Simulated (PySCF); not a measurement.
NICS in rings of unrelated molecules.

Definitions: NICS(0) = −σiso at the ring centroid; NICS(1) = −σiso and NICS(1)zz = −σzz at ±1 Å along the ring normal z. Level: GIAO PBE0/pcSseg-1 (PySCF, non-relativistic, gas phase) on the PBE0-D3(BJ)/def2-SVP geometries, one conformer each. Atom numbers follow the mapped SMILES.

**Question.** Order these rings by mean NICS(1)zz, lowest (most negative) first (ppm).
A. ring C4–C5–N6–C7–N8 in `[CH3:1][O:2][CH2:3][c:4]1[cH:5][n:6][cH:7][n:8]1[SiH3:9]`
B. ring C4–C5–C6–Si7–Si8 in `[CH3:1][N:2]([CH3:3])[C@H:4]1[CH2:5][CH2:6][SiH2:7][SiH2:8]1`
C. ring C5–C6–C7–C8–O9 in `[CH3:1][NH:2][Si@@H:3]([NH2:4])[c:5]1[cH:6][cH:7][cH:8][o:9]1`
D. ring C4–C5–S6–B7–S8 in `[Cl:1][B:2]([Cl:3])[C@H:4]1[CH2:5][S:6][BH:7][S:8]1`
E. ring C3–C4–C5–C6–C7–C8 in `[N:1]#[C:2][c:3]1[cH:4][cH:5][cH:6][cH:7][c:8]1[Cl:9]`
F. ring C3–C4–C5–C7–C8–C9 in `[CH3:1][O:2][C:3]1=[CH:4][C:5](=[O:6])[CH:7]=[CH:8][C:9]1=[O:10]`
G. ring P2–C3–C4 in `[CH3:1][P:2]1[CH2:3][CH2:4]1`

**Answer.** A (-28.7), C (-27.5), E (-26.1), G (-24.2), D (-3.0), B (-0.2), F (2.8).

| SMILES | ring | NICS(0) | NICS(1) | NICS(1)zz | HOMA | rms pucker (Å) | ring atoms with four or more neighbours |
| --- | --- | --- | --- | --- | --- | --- | --- |
| COCc1cncn1[SiH3] | 5-membered ring with 2 N; formal bonds all aromatic | -11.4 | -10.8 | -28.7 | 0.87 | 0.00 | 0 |
| CN[Si@@H](N)c1ccco1 | 5-membered ring with O; formal bonds all aromatic | -11.9 | -10.9 | -27.5 | 0.36 | 0.00 | 0 |
| N#Cc1ccccc1Cl | 6-membered carbocycle; formal bonds all aromatic | -9.2 | -10.9 | -26.1 | 0.97 | 0.00 | 0 |
| CP1CC1 | 3-membered ring with P; formal bonds all single | -38.8 | -9.5 | -24.2 | – | 0.00 | 2 |
| ClB(Cl)[C@H]1CSBS1 | 5-membered ring with B and 2 S; formal bonds all single | -7.0 | -4.9 | -3.0 | – | 0.17 | 2 |
| CN(C)[C@H]1CC[SiH2][SiH2]1 | 5-membered ring with 2 Si; formal bonds all single | -5.3 | -4.1 | -0.2 | – | 0.21 | 5 |
| COC1=CC(=O)C=CC1=O | 6-membered carbocycle; formal bonds 2 double, 4 single | 6.4 | -0.2 | 2.8 | -0.74 | 0.00 | 0 |

NICS(0) gives another order. The isotropic NICS(1) gives another order. Over the 4 rings with a HOMA value its correlation coefficient with NICS(1)zz is -0.93. HOMA uses Krygowski's 1993 parameters; it is left out where a ring has a four-coordinate atom, a triple bond, no multiple bond or a kind of bond without parameters. NICS(1) and NICS(1)zz are means over the two faces.

Timing: 7 timed runs behind this (PBE0/pcSseg-1 NMR shielding; inputs of 11 to 23 atoms) needed 12 to 83 s of wall time each (median 36 s), on one thread of various Arm Neoverse and Intel Xeon processors (where recorded). Some hosts were shared with other jobs.
